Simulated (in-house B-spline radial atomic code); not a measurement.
Response and correlation of Og⁵⁸⁺

Closed shell [Kr] 4d10 4f14. Computed with a B-spline radial code for spherical atoms: Dirac-Hartree-Fock, relativistic RPA (time-dependent Dirac-Hartree-Fock) for the response and second-order many-body perturbation theory for correlation, no-pair Dirac-Coulomb Hamiltonian, finite nucleus.

The configuration is carried over from the isoelectronic series.

```csv
"multipole (bohr³, bohr⁵, bohr⁷)",uncoupled,coupled RPA
dipole,0.0060875,0.0057899
quadrupole,0.000533,0.00054765
octupole,6.4439e-05,?
```

Problem. What is the coupled octupole polarisability?

Solution. 6.8368e-05 atomic units, +6 % against the uncoupled value.

Problem. Which subshells carry the dipole polarisability?

Solution. 4f7/2 40.3 %, 4f5/2 28.6 %, 4d5/2 12.1 %.

Problem. What does the dipole shielding factor come to?

Solution. The dipole shielding factor is 0.511, against the exact N/Z = 60/118 = 0.508 of the non-relativistic theorem.

Dipole polarisability at imaginary frequency:

| u (Eh) | α(iu) (bohr³) |
| --- | --- |
| 0 | 0.00579 |
| 9.06 | 0.00569 |
| 22.7 | 0.005225 |
| 45.3 | 0.004109 |
| 68 | 0.00309 |
| 90.6 | 0.002335 |
| 136 | 0.001418 |
| 181 | 0.0009416 |
| 227 | 0.0006636 |
| 317 | 0.0003841 |
| 453 | 0.0002076 |
| 680 | 0.0001001 |
| 906 | 5.89e-05 |
| 1360 | 2.738e-05 |
| 2270 | 1.023e-05 |
| 4530 | 2.653e-06 |

Problem. What dispersion coefficients follow for two such ions (the dispersion part alone)?

Solution. C6 = (3/π)∫α(iu)²du = 0.001863 hartree·bohr⁶ and C8 = 0.0008415 hartree·bohr⁸.

Lowest J = 1 odd-parity excitations:

```
energy (eV)  oscillator strength  leading channel  weight
     1233.1                0.209     4f5/2 → d3/2   0.924
     1251.1                0.599     4f7/2 → d5/2   0.933
     1298.5               0.0296     4f5/2 → d5/2   0.993
     1338.4                0.524     4d3/2 → p1/2   0.987
     1574.9                 0.87     4d5/2 → p3/2   0.949
     1631.1                0.362     4p3/2 → s1/2   0.945
     1709.7              0.00778     4f7/2 → g7/2   0.937
       1734                 1.93     4f7/2 → g9/2   0.735
```

Second-order correlation energy by the highest angular momentum of the excited pair (hartree): s -0.07291, p -0.3937, d -0.7292, f -1.166, g -1.19, h -0.4398, i -0.2067, k -0.1038.

Problem. What is the second-order correlation energy at the partial-wave limit?

Solution. The listed waves sum to -4.3026 hartree; extrapolating the increments as (l + 1/2)⁻⁴ gives -4.5148 hartree, -2.05 eV per electron.

The calculation behind this took 16 s on one thread (processor not recorded).
